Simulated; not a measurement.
Fm18+, 82 electrons, occupied as [Hg] 5f2 (the NIST ground configuration).

Calculated with a radial shooting solver on a logarithmic mesh with Libxc functionals: scalar-relativistic Kohn-Sham, BLYP, spin-polarised, spherical densities, finite nucleus; open shells are filled with parallel spins first (spin-orbit coupling, left out, can overturn this in heavy ions); Fermi nuclear charge, rms radius 5.89 fm (estimated from 0.836 A^(1/3) + 0.57 fm).

Energy parts (hartree):
part                       energy
total                 -34593.9592
kinetic                42292.3553
electron-nucleus      -87872.4705
Hartree                11522.2770
exchange-correlation    -536.1211

Orbitals (lengths in bohr, moments of r in powers of bohr; <r^-3> diverges for s and p1/2):
| orbital | occ. | eigenvalue (hartree) | <r^2> | <r^-3> | <1/r> |
|---|---|---|---|---|---|
| 1s up | 1 | -5253.633 | 0.0002050 | - | 143.7 |
| 1s down | 1 | -5253.634 | 0.0002050 | - | 143.7 |
| 2s up | 1 | -1026.769 | 0.003027 | - | 33.95 |
| 2s down | 1 | -1026.768 | 0.003027 | - | 33.95 |
| 2p up | 3 | -828.2518 | 0.002844 | 68340 | 26.91 |
| 2p down | 3 | -828.2513 | 0.002844 | 68340 | 26.91 |
| 3s up | 1 | -276.6105 | 0.01942 | - | 12.40 |
| 3s down | 1 | -276.5922 | 0.01942 | - | 12.40 |
| 3p up | 3 | -222.5294 | 0.02160 | 17140 | 10.46 |
| 3p down | 3 | -222.5100 | 0.02160 | 17140 | 10.46 |
| 3d up | 5 | -181.4785 | 0.01814 | 1751 | 9.594 |
| 3d down | 5 | -181.4631 | 0.01813 | 1751 | 9.595 |
| 4s up | 1 | -84.05006 | 0.08786 | - | 5.445 |
| 4s down | 1 | -84.03890 | 0.08787 | - | 5.444 |
| 4p up | 3 | -66.40943 | 0.1050 | 4728 | 4.676 |
| 4p down | 3 | -66.39997 | 0.1050 | 4728 | 4.675 |
| 4d up | 5 | -50.75698 | 0.1133 | 448.2 | 4.220 |
| 4d down | 5 | -50.74613 | 0.1133 | 448.2 | 4.220 |
| 4f up | 7 | -34.97252 | 0.1065 | 103.8 | 3.886 |
| 4f down | 7 | -34.95513 | 0.1064 | 103.8 | 3.886 |
| 5s up | 1 | -29.76155 | 0.3490 | - | 2.555 |
| 5s down | 1 | -29.70527 | 0.3483 | - | 2.559 |
| 5p up | 3 | -23.93679 | 0.4393 | 1292 | 2.198 |
| 5p down | 3 | -23.86747 | 0.4385 | 1297 | 2.201 |
| 5d up | 5 | -18.32266 | 0.5510 | 110.4 | 1.907 |
| 5d down | 5 | -18.24546 | 0.5503 | 110.8 | 1.909 |
| 5f up | 2 | -12.83720 | 0.7441 | 20.19 | 1.585 |
| 5f down | 0 | -12.75728 | 0.7450 | 20.22 | 1.585 |
| 6s up | 1 | -13.89686 | 1.208 | - | 1.315 |
| 6s down | 1 | -13.82892 | 1.212 | - | 1.312 |

The highest occupied level is 5f up at -349.32 eV. Summed over all electrons, <r^2> = 16.55 bohr^2, which gives a Langevin (diamagnetic) susceptibility term of -13.1 x 10^-6 cm^3/mol. For comparison, the ionisation energy in NIST's Atomic Spectra Database is 377 eV (theoretical). In exact Kohn-Sham theory the highest level is minus the ionisation energy, but local and semilocal functionals leave it too shallow, through self-interaction and a potential that decays too fast; potentials with the right tail come closer. The density falls to 0.001 e/bohr^3 at r = 2.02 bohr. The electron density at the nucleus is 1.369e+07 e/bohr^3 (large components only).

Run time: the calculation behind this needed 0.4 s (wall time) on one thread (processor not recorded).
